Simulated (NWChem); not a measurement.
System: InH₅O₃; SMILES of its parts O.[OH][InH][OH]

```xyz
9

In     0.4315    -0.1820     0.0000
H      1.6153    -1.4129     0.0000
O     -0.2771     0.8636    -1.5862
H      0.1895     0.7577    -2.4205
O     -0.2771     0.8636     1.5862
H      0.1895     0.7577     2.4205
O     -1.8600    -0.6197     0.0000
H     -1.9125    -0.0217     0.7742
H     -1.9125    -0.0217    -0.7742
```
Atoms are numbered in this order, from 1.

All runs: NWChem. Geometry: optimised at PBE0/def2-SVP (def2 core potentials past Kr).

Q: What does the run give for PBE/STO-3G, non-relativistic? Quantities: highest occupied level (eV); orbital gap (eV); dipole (D).

A: 
- highest occupied level (eV) = -1.03
- orbital gap (eV) = 4.94
- dipole (D) = 0.55
